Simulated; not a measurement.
Reactions of C3H9AlO, SMILES `[CH3][Al]([CH3])[CH2]O`.

Calculated with an electronic-structure code (gas phase, PBE0-D4/def2-TZVP geometries, no zero-point term in ΔE). CCSD(T)/CBS adds triple-zeta CCSD(T) − MP2 to the extrapolated MP2 energy (def2 sets, frozen cores). This one scheme is used for every species. Functionals use def2-TZVPP. B3LYP here is the variant with VWN-RPA as its local correlation; programs differ in this. def2 core potentials past Kr. For Br, Ge, I, Sn, Te outer-core shells are correlated without core-valence functions, which leaves a few kJ/mol of doubt a bond. Scalar relativity is left out up to krypton. Each species was taken in one conformer, which may not be the lowest. Close contacts that the SMILES don't draw, and that count in the energies: Cl···Al 2.55 Å in `[CH3][Al]([CH3])[O]BCl`.

| reaction | PBE0-D4 (eV) | B3LYP-D4 (eV) | ωB97X-V (eV) | PBE-D4 (eV) |
| --- | --- | --- | --- | --- |
| `[CH3][Al]([CH3])[CH2]O` + CH₃NH₂ → `CNCO` + `[CH3][AlH][CH3]` | 0.08 | 0.09 | 0.04 | 0.11 |
| `[CH3][Al]([CH3])[CH2]O` + `[F][Sn]([F])([F])[Br]` → `[CH3][Al]([F])[CH2]O` + `[CH3][Sn]([F])([F])[Br]` | -1.72 | -1.77 | -1.71 | -1.67 |
| `[CH3][Al]([CH3])[CH2]O` + `OBCl` → `[CH3][Al]([CH3])[O]BCl` + CH₃OH | -1.90 | -1.93 | -1.94 | -1.84 |
| `[CH3][Al]([CH3])[CH2]O` + `FC(Cl)(Cl)I` → `[CH3][Al]([I])[CH2]O` + `CC(F)(Cl)Cl` | -2.39 | -2.30 | -2.41 | -2.21 |
| `[CH3][Al]([CH3])[CH2]O` + `FC(F)(F)OBCl` → `[CH3][Al]([CH3])[O]BCl` + `OCC(F)(F)F` | -2.31 | -2.34 | -2.34 | -2.28 |
| `[CH3][Al]([CH3])[CH2]O` + `C[CH2][SnH3]` → `[CH3][Al]([CH3])[SnH3]` + `CCCO` | -0.79 | -0.71 | -0.72 | -0.74 |
| `[CH3][Al]([CH3])[CH2]O` + `O[BH][GeH3]` → `O[BH][GeH2][CH2]O` + `[CH3][AlH][CH3]` | 0.08 | 0.08 | 0.07 | 0.09 |
| `[CH3][Al]([CH3])[CH2]O` + `O=CF` → `[CH3][Al]([CH3])[F]` + `O=CCO` | -2.21 | -2.26 | -2.24 | -2.12 |
| `[CH3][Al]([CH3])[CH2]O` + H₂Te → `[CH3][Al]([CH3])[TeH]` + CH₃OH | -1.63 | -1.56 | -1.55 | -1.56 |
| `[CH3][Al]([CH3])[CH2]O` + NH₃ → `[CH3][Al]([CH3])[NH2]` + CH₃OH | -1.22 | -1.28 | -1.26 | -1.17 |

Task: Give the CCSD(T)/CBS values in the same order. (An estimate is asked.)

Result: Computed: 0.10, -1.78, -1.99, -2.38, -2.44, -0.73, 0.05, -2.35, -1.66, -1.28 eV.

Largest T1 diagnostic: 0.016, for `O=CF`.

Wall times of runs on species here (3 to 14 atoms): PBE-D4/def2-TZVPP single point (27 runs), 0.3 to 4.3 s each on 2 to 4 threads, plus one NVIDIA H100 GPU for one of the runs; B3LYP-D4/def2-TZVPP single point (27 runs), 0.35 to 8 s each on 2 to 4 threads, plus one NVIDIA H100 GPU for one of the runs; PBE0-D4/def2-TZVP relaxation (27 runs), 1.4 s to 2.2 min each on 2 to 4 threads, plus one NVIDIA H100 GPU for 2 of the runs; PBE0-D4/def2-TZVP vibrational analysis (21 runs), 1.5 s to 4.5 min each on 2 to 4 threads. They ran on various AMD EPYC, Arm Neoverse and Intel Xeon processors (where recorded). Some hosts and some GPUs were shared with other jobs. The program was a development build.
